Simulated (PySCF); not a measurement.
**¹⁹F chemical shifts**

One conformer, no relativistic terms, rapidly exchanging positions averaged, in vacuum. Coordinates at the GFN2-xTB level; NMR shieldings at PBE0/pcSseg-1/GIAO; PySCF 2.14.

Shieldings were converted by a linear fit to measured shifts: ¹⁹F (scatter 6.0 ppm rms, 7.0 ppm with the 5 outliers that the fit left out vs CFCl3, solution or neat liquid, with a term for F on sp3 carbon). Occasional misses reach two or three times the rms, and more in compound classes unlike the fitted ones.

Task: Give the ¹⁹F shifts of `O[SiH2]C(F)(F)C(F)(F)F`, `CS[Si@@H]1[SiH2]C(F)=C1C`, `N[SiH](N)CC(F)=C(F)F`, `C=C(O[SiH2][SiH3])OC(F)F`.

Result: 
| compound | environment | δ (ppm) |
| --- | --- | --- |
| [OH:1][SiH2:2][C:3]([F:4])([F:5])[C:6]([F:7])([F:8])[F:9] | F7/8/9: fluorine of a CF3 group (×3) | -78.1 |
| [OH:1][SiH2:2][C:3]([F:4])([F:5])[C:6]([F:7])([F:8])[F:9] | F4/5: fluorine of a CF2 group (×2) | -134.1 |
| CS[Si@@H]1[SiH2]C(F)=C1C | vinylic fluorine | -59.9 |
| [NH2:1][SiH:2]([NH2:3])[CH2:4][C:5]([F:6])=[C:7]([F:8])[F:9] | F8: vinylic fluorine | -107.4 |
| [NH2:1][SiH:2]([NH2:3])[CH2:4][C:5]([F:6])=[C:7]([F:8])[F:9] | F9: vinylic fluorine | -128.0 |
| [NH2:1][SiH:2]([NH2:3])[CH2:4][C:5]([F:6])=[C:7]([F:8])[F:9] | F6: vinylic fluorine | -171.8 |
| C=C(O[SiH2][SiH3])OC(F)F | fluorine of a CF2 group (×2) | -83.8 |

Cost: 4 timed runs behind this (PBE0/pcSseg-1 NMR shielding; inputs of 12 to 17 atoms) took 20 to 74 s of wall time each, on one thread of various Arm Neoverse and Intel Xeon processors. The hosts were shared with other jobs, which can slow a run.
